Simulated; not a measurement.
Co(GeH3)(CO)4 (C₄H₃CoGeO₄). Total charge 0; singlet. Geometry r2SCAN-D4/def2-SVP, basis def2-TZVP.

```xyz
13

Co   -0.244   -0.306    0.512
Ge    0.669    0.838   -1.407
H     0.643   -0.091   -2.631
H     2.122    1.256   -1.125
H    -0.165    2.094   -1.712
C    -0.915   -1.147    1.922
O    -1.349   -1.691    2.833
C     1.099   -1.422    0.189
O     1.966   -2.149   -0.014
C    -1.683   -0.397   -0.524
O    -2.619   -0.459   -1.188
C     0.121    1.238    1.310
O     0.354    2.235    1.834
```

```json
{"run": "A", "HOMO (eV)": "-7.73", "LUMO (eV)": "-1.38"}
{"run": "B", "HOMO (eV)": "-6.52", "LUMO (eV)": "-2.60"}
{"run": "C", "HOMO (eV)": "-6.77", "LUMO (eV)": "-2.84"}
{"run": "D", "HOMO (eV)": "-6.73", "LUMO (eV)": "-2.49"}
```

Question: The runs used LDA (SPW92), PBE, PBE0, r2SCAN. Estimate which is which.

Answer: A PBE0 (25 % exact exchange); B PBE (0 % exact exchange); C LDA (SPW92) (0 % exact exchange); D r2SCAN (0 % exact exchange). Exact exchange lowers occupied and raises empty levels; among semilocal functionals meta-GGAs tend to open the gap a little, and such runs are hard to tell apart. The gap grows from 3.93 eV (PBE) to 6.35 eV (PBE0).

Time and hardware: 4 timed runs behind this (inputs of 13 atoms) took 3.4 to 23 s of wall time each, on 4 threads of AMD EPYC 7R43. For example: r2SCAN-D4/def2-TZVP single point, 11 s. Launch command: `dft run in.yaml --threads 4 --pin off --events-out ev --progress --plain --max-ram 4787MiB`. The hosts were shared, and the program was a development build.
